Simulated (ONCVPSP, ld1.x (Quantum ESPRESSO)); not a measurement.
**Hardness and transferability of assorted potentials**

Generated with ld1.x 7.5 (TM, RRKJ, ultrasoft, PAW), atompaw 4.2 or ONCVPSP 4.0.1. The cutoff is in Ry: for ld1.x and atompaw files where the sum of valence levels is converged to 10 mRy in a Bessel basis, for ONCV files where the hardest occupied wave has 1 mHa per electron of residual kinetic energy. The error is the largest all-electron minus pseudo excitation energy over each file’s own four to seven test configurations (ionisations up to +4, promotions, holes and added fractions of an electron), all of which were solved. The labels leave out finer settings (local radius, basis sizes, second energies), which also bear on the numbers. Spin-polarised tests are not counted. The rows are a selection from randomly drawn settings: files with unsolved tests, undetermined cutoffs or missed reference levels are left out.

A true bound ghost makes a file unfit for plane-wave use even where its test errors are small: the radial tests pick states by their node count and pass the ghost by.

| element | potential | cutoff (Ry) | largest error (meV) | bound ghosts |
| --- | --- | --- | --- | --- |
| He | TM, LDA (PZ), fully relativistic, rc 0.65/0.60 (sp), local s, core correction no, reference 1s2 | 120 | +6.7 | none |
| Mg | RRKJ, PBEsol, scalar-relativistic, rc 2.50/2.70/2.40 (spd), local s, core correction yes, reference 3s0.5 3p0 | 6 | +31 | none |
| Cr | ONCV, PBE, scalar-relativistic, rc 1.45/1.40/1.35 (spd), local smoothed, core correction no, reference 3s2 3p6 3d5 4s0.5, qcut 7.1/9.7/9.9, projectors 2/1/3 | 81 | +60 | none |
| Yb | ONCV, PBE, scalar-relativistic, rc 2.15/2.65/3.00 (spd), local smoothed, core correction yes, reference 5s2 5p6 5d1 6s1.5 6p0.5, qcut 4.2/4.3/4.3, projectors 2/2/2 | 16 | -34 | none |
| Yb | ONCV, PBE, scalar-relativistic, rc 2.15/2.80/2.55 (spd), local smoothed, core correction no, reference 5s2 5p6 5d1 6s1.75 6p0.25, qcut 5.4/5.9/6.5, projectors 3/2/2 | 21 | -257 | none |
| Fr | ONCV, revPBE, scalar-relativistic, rc 3.20/3.34/4.25 (spd), local smoothed, core correction yes, reference 6s2 6p6 7s0.5 7p0.5, qcut 4.2/3.8/2.2, projectors 2/2/2 | 10 | -210 | none |

(1) Fill in the row for Cr: RRKJ, BP86, scalar-relativistic, rc 2.10/1.15/1.40 (spd), local p, core correction yes, reference 3p6 3d4 4s0 4p0.

(2) Fill in the row for Re: ONCV, PBEsol, scalar-relativistic, rc 1.50/1.50/2.75 (spd), local smoothed, core correction yes, reference 5s2 5p6 5d6 6s1, qcut 9.1/7.3/6.4, projectors 2/2/2.

Answers

(1) cutoff 90 Ry, largest error -101 meV, bound ghosts: s.

(2) cutoff 57 Ry, largest error +39 meV, bound ghosts: none.

Cost: 8 timed runs behind this needed 1.4 to 7.8 s of wall time each (median 5.7 s), on one thread (processor not recorded).
